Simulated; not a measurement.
A set of 12 reactions (isomerisation), with CCSD(T)/CBS values in kJ/mol:

```csv
reaction,ΔE
`N=C(S)N[SiH2]F` → `N[C@H]1N[Si@H](F)S1`,-71.1
`C=CCOC=O` → `O=CCC1CO1`,90.9
`CCC(=O)N(C)C` → `CCCCC(N)=O`,-55.0
`[SiH3]C1BN1` → `CB1N[SiH2]1`,-143.3
`C1=N[SiH2]C1` → `N=C1C[SiH2]1`,140.3
`CC(=N)C(C)=O` → `C=COC(=C)N`,108.6
`OC[SiH](O)[SiH3]` → `C[Si](O)(O)[SiH3]`,-226.0
`FC1C=CC1` → `CC1=C(F)C1`,112.3
`[CH3][InH][CH2]F` → `[CH3][In]([CH3])[F]`,-212.7
`C=CC(=C)C` → `C1C[C@H]2C[C@@H]12`,75.5
`CC(=N)C(C)=O` → `CN(C)C#CO`,256.4
`BOCCC` → `CBCOC`,147.5
```

Calculated with an electronic-structure code (gas phase, PBE0-D4/def2-TZVP geometries, no zero-point term in ΔE). CCSD(T)/CBS adds triple-zeta CCSD(T) − MP2 to the extrapolated MP2 energy (def2 sets, frozen cores). DFT in def2-TZVPP. B3LYP here is the variant with VWN-RPA as its local correlation; programs differ in this. def2 core potentials past Kr. For In outer-core shells are correlated without core-valence functions, which leaves a few kJ/mol of doubt a bond. One conformer a species, not always the lowest.

Give the mean, mean absolute and largest difference (level minus CCSD(T)/CBS, kJ/mol) for: PBE-D4, r2SCAN-D4, PBE0-D4, B3LYP-D4, ωB97X-V, ωB97M-V, PBE, PBE0, SCS-MP2/def2-TZVPP, CCSD(T)/def2-TZVPP, HF/def2-QZVPP, MP2/def2-QZVPP, SCS-MP2/def2-QZVPP, CCSD/CBS(def2). (Best estimate.)

The program gave:
| level | mean | mean absolute | largest |
| --- | --- | --- | --- |
| PBE-D4 | -4.5 | 11.5 | -23.5 |
| r2SCAN-D4 | -3.0 | 6.7 | -16.4 |
| PBE0-D4 | -5.9 | 10.6 | -26.9 |
| B3LYP-D4 | 2.4 | 10.3 | 21.2 |
| ωB97X-V | -1.6 | 8.0 | -30.1 |
| ωB97M-V | -1.4 | 4.9 | -14.7 |
| PBE | -5.1 | 11.7 | -24.0 |
| PBE0 | -6.4 | 10.8 | -27.2 |
| SCS-MP2/def2-TZVPP | 1.2 | 4.8 | 9.7 |
| CCSD(T)/def2-TZVPP | 2.1 | 3.2 | 9.7 |
| HF/def2-QZVPP | 8.6 | 11.0 | 23.9 |
| MP2/def2-QZVPP | -4.4 | 6.6 | -17.8 |
| SCS-MP2/def2-QZVPP | 0.0 | 4.5 | -7.2 |
| CCSD/CBS(def2) | -0.6 | 1.8 | -3.4 |

The largest T1 diagnostic in the set is 0.014, for `C=CCOC=O` (customary mark 0.02).

CCSD(T)/CBS is a level of theory with its own doubt, and the functionals carry their triple-zeta basis error, so these figures describe this set and don't rank the functionals.

Wall-clock times of runs on species here (9 to 18 atoms): PBE-D4/def2-TZVPP single point (23 runs), 1.5 to 9 s each on 2 to 4 threads, plus one NVIDIA H100 GPU for 3 of the runs; r2SCAN-D4/def2-TZVPP single point (23 runs), 2.4 to 11 s each on 2 to 4 threads, plus one NVIDIA H100 GPU for 3 of the runs; MP2/def2-QZVPP single point (23 runs), 7 to 48 s each on 2 to 4 threads, plus one NVIDIA H100 GPU for 3 of the runs; CCSD(T)/def2-TZVPP single point (23 runs), 13 s to 6.2 min each on 2 to 4 threads, plus one NVIDIA H100 GPU for 3 of the runs. They ran on various AMD EPYC, Arm Neoverse and Intel Xeon processors (where recorded). Some hosts and some GPUs were shared, and the program was a development build.
